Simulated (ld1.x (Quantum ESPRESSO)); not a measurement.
Pseudopotential generation for nitrogen (N): ultrasoft, LDA (PZ), scalar-relativistic.

ld1.x (Quantum ESPRESSO) 7.5 input, shortened:

```
&input
   title='N', zed=7., rel=1, dft='PZ', iswitch=3,
   config='[He] 2s1 2p4 3d-2'
 /
 &inputp
   pseudotype=3, tm=.true., lloc=-1, rcloc=1.75,
   nlcc=.false.
 /
6
2S  1  0   1.00   0.00  0.65  0.85  0.0
2S  1  0   0.00   1.40  0.65  0.85  0.0
2P  2  1   4.00   0.00  2.50  2.80  0.0
2P  2  1   0.00   0.10  2.50  2.80  0.0
3D  3  2  -2.00  -0.10  1.95  2.65  0.0
3D  3  2  -2.00   0.95  1.95  2.65  0.0
 &test
   configts(1)='2s1 2p4'
 /
```

All-electron outer shells of the reference configuration (LDA (PZ), scalar-relativistic, ld1.x):

| shell | level (eV) | outermost node (bohr) | outermost maximum (bohr) |
| --- | --- | --- | --- |
| 1s | -382.23 | – | 0.15 |
| 2s | -18.87 | 0.32 | 1.02 |
| 2p | -7.64 | – | 0.97 |

Problem. Does the generator finish with these settings?

Solution. Yes, a potential is produced and its reference levels are reproduced.

Problem. Is the overlap operator S = 1 + Σ q|β⟩⟨β| positive definite (Bessel basis up to 400 Ry)?

Solution. Yes: its lowest eigenvalue is 0.13 (p channel).

Its largest configuration-test error is +4264 meV (2s2 2p0), which is poor. 2 of 9 tests not solved or not reliable. Not counted: 2s2 2p1 (solver errors, printed error -14.6 eV); 2s1 2p3 (solver errors, printed error -124 eV).

A Bessel basis up to 400 Ry misses an occupied level by 0.24 Ry, so cutoffs and ghosts were not judged.

Run time: the run behind this took 1.2 s of wall time on one thread (processor not recorded).
